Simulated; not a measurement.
Values are calculated unless marked as measured or tabulated.
Coulomb parameter of the 6d shell of the bohrium ion Bh3+ in the model configuration [Rn] 5f14 6d2 7p2, as a second difference U = [E(n + 0.25) + E(n - 0.25) - 2 E(n)] / (0.25)^2 with all orbitals relaxed. "Bare": the charge of the atom changes with n. "Screened": the 7p shell takes up the change at fixed total charge, which measures U(6d,6d) + U(7p,7p) - 2 U(6d,7p). Code: a radial shooting solver on a logarithmic mesh with Libxc functionals. Model: scalar-relativistic Kohn-Sham, PBE, spin-unpolarised, spherical densities, finite nucleus; Fermi nuclear charge, rms radius 5.97 fm (estimated from 0.836 A^(1/3) + 0.57 fm).

case                      configuration  E - E(n) (eV)
start                 [Rn] 5f14 6d2 7p2          0.000
bare +0.25         [Rn] 5f14 6d2.25 7p2         -8.818
bare -0.25         [Rn] 5f14 6d1.75 7p2          9.517
screened +0.25  [Rn] 5f14 6d2.25 7p1.75         -3.163
screened -0.25  [Rn] 5f14 6d1.75 7p2.25          3.248

U(bare) = 11.193 eV, U(screened by 7p) = 1.375 eV, against the Slater integral F0(6d,6d) = 13.540 eV with frozen orbitals.

Run times: 5 timed runs behind this took 0.14 to 0.15 s of wall time each (median 0.15 s), on one thread (processor not recorded).
